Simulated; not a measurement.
Results of a calculation; reference values are marked as such.
Species: the americium ion Am4+. Configuration: [Rn] 5f5 (the NIST ground configuration). Level of theory: scalar-relativistic Kohn-Sham, TASK exchange with Perdew-Wang LDA correlation, spin-polarised, spherical densities, finite nucleus; open shells are filled with parallel spins first (spin-orbit coupling, left out, can overturn this in heavy ions); meta-GGA in the generalised Kohn-Sham scheme; Fermi nuclear charge, rms radius 5.9048 fm (a radial shooting solver on a logarithmic mesh with Libxc functionals).

Normalised radial functions P(r) = r R(r), r in bohr:

r,6s up,6s down,5f up
0.0009447,0.0754,0.0741,0.0000
0.001091,0.0822,0.0808,0.0000
0.00126,0.0893,0.0878,0.0000
0.001467,0.0972,0.0955,0.0000
0.001694,0.1048,0.1030,0.0000
0.001956,0.1124,0.1105,0.0000
0.002259,0.1199,0.1178,0.0000
0.00263,0.1274,0.1252,0.0000
0.003038,0.1337,0.1314,0.0000
0.003508,0.1389,0.1365,0.0000
0.004052,0.1425,0.1401,0.0000
0.004717,0.1440,0.1415,0.0000
0.005447,0.1424,0.1399,0.0000
0.006291,0.1372,0.1348,0.0000
0.007265,0.1276,0.1253,0.0001
0.008458,0.1117,0.1098,0.0001
0.009768,0.0906,0.0891,0.0002
0.01128,0.0632,0.0621,0.0003
0.01303,0.0293,0.0287,0.0004
0.01505,-0.0105,-0.0104,0.0007
0.01752,-0.0574,-0.0564,0.0012
0.02023,-0.1037,-0.1020,0.0020
0.02336,-0.1481,-0.1455,0.0033
0.02698,-0.1853,-0.1821,0.0053
0.03141,-0.2098,-0.2062,0.0087
0.03628,-0.2120,-0.2083,0.0138
0.04189,-0.1877,-0.1845,0.0214
0.04838,-0.1335,-0.1312,0.0329
0.05632,-0.0453,-0.0445,0.0507
0.06505,0.0590,0.0581,0.0748
0.07512,0.1673,0.1644,0.1078
0.08676,0.2562,0.2517,0.1512
0.101,0.2996,0.2944,0.2091
0.1166,0.2698,0.2651,0.2745
0.1347,0.1625,0.1595,0.3463
0.1556,-0.0080,-0.0081,0.4174
0.1811,-0.2116,-0.2082,0.4801
0.2092,-0.3642,-0.3580,0.5135
0.2416,-0.4145,-0.4073,0.5064
0.279,-0.3246,-0.3186,0.4455
0.3222,-0.1020,-0.0995,0.3239
0.3751,0.2087,0.2060,0.1321
0.4332,0.4702,0.4625,-0.0957
0.5003,0.5965,0.5852,-0.3460
0.5777,0.5230,0.5108,-0.5890
0.6726,0.2311,0.2220,-0.8032
0.7768,-0.1730,-0.1756,-0.9402
0.8971,-0.5848,-0.5778,-0.9996
1.036,-0.8954,-0.8809,-0.9832
1.206,-1.0431,-1.0294,-0.8983
1.393,-1.0066,-1.0012,-0.7733
1.609,-0.8429,-0.8484,-0.6254
1.858,-0.6195,-0.6331,-0.4735
2.163,-0.3884,-0.4058,-0.3259
2.498,-0.2153,-0.2332,-0.2096
2.885,-0.1007,-0.1155,-0.1229
3.331,-0.0391,-0.0474,-0.0656
3.878,-0.0116,-0.0148,-0.0301
4.479,-0.0029,-0.0039,-0.0125
5.173,-0.0006,-0.0008,-0.0044

6s up: eigenvalue -96.913 eV, 5 radial nodes at r = 0.0145, 0.0601, 0.155, 0.339, 0.732 bohr, <r> = 1.35 bohr, 90 % of the charge inside 1.91 bohr. 6s down: eigenvalue -92.573 eV, 5 radial nodes at r = 0.0145, 0.0601, 0.155, 0.339, 0.731 bohr, <r> = 1.37 bohr, 90 % of the charge inside 1.94 bohr. 5f up: eigenvalue -46.165 eV, 1 radial node at r = 0.409 bohr, <r> = 1.16 bohr, 90 % of the charge inside 1.81 bohr.

Empty levels of this run are not shown, since the potential may be unsettled where no density lies.

The run behind this took 0.33 s on one thread (processor not recorded).
